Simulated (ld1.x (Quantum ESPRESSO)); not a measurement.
Building the TM potential for curium (Cm) (PBE, scalar-relativistic).

```json
{"Element": "Cm (Z = 96)", "Generator": "ld1.x (Quantum ESPRESSO) 7.5", "Type": "norm-conserving Troullier–Martins (Kleinman–Bylander form)", "Functional": "PBE", "Relativity": "scalar-relativistic", "Frozen core": "[Rn]", "Valence charge": "10", "Reference configuration": "5f7 6d1 7s0 7p0 (charge +2)", "Partial waves": "7p (bound, empty): rc 3.40 bohr; 6d (bound): rc 3.75 bohr; 5f (bound): rc 1.60 bohr; 7s (bound, empty): rc 2.90 bohr", "Local potential": "the s channel", "Core correction": "a·sin(br)/r model core, default radius (core density twice the valence density)"}
```

All-electron outer shells of the reference configuration (PBE, scalar-relativistic, ld1.x):

```
shell  level (eV)  outermost node (bohr)  outermost maximum (bohr)
   6s      -69.97                   0.72                      1.23
   6p      -39.80                   0.82                      1.49
   5f      -20.66                   0.40                      0.91
   7s      -15.89                   1.59                      3.00
   6d      -14.52                   0.98                      2.11
   7p      -10.52                   2.00                      3.90
```

(1) Estimate the cutoffs (Ry, on a coarse ladder) from which the occupation-weighted sum of valence levels, in a spherical-Bessel basis at the reference potential, stays within 10 and 1 mRy of its value at 400 Ry.

(2) Does the potential have ghost states?

(3) Which valence shell sets the plane-wave cutoff?

(4) Tests: 5f7 6d1 7s2 7p0; 5f7 6d1 7s1 7p0; 5f7 6d0 7s0 7p0; 5f7 6d2 7s0 7p0; 5f7 6d0 7s2 7p1; 5f8 6d1 7s0 7p0; 5f6 6d2 7s1 7p0. Which has the largest error in its energy relative to the reference configuration, and how large is it?

Results:

(1) 120 Ry and 140 Ry.

(2) No extra level below or beside the all-electron valence levels (p, d, f, s tested).

(3) 5f: its level needs 120 Ry to come within 1 mRy, against 12 Ry for 6d.

(4) 5f8 6d1 7s0 7p0, with -884 meV (all-electron minus pseudo) on -14.39 eV.

Cost: the run behind this needed 2 s on one thread (processor not recorded).
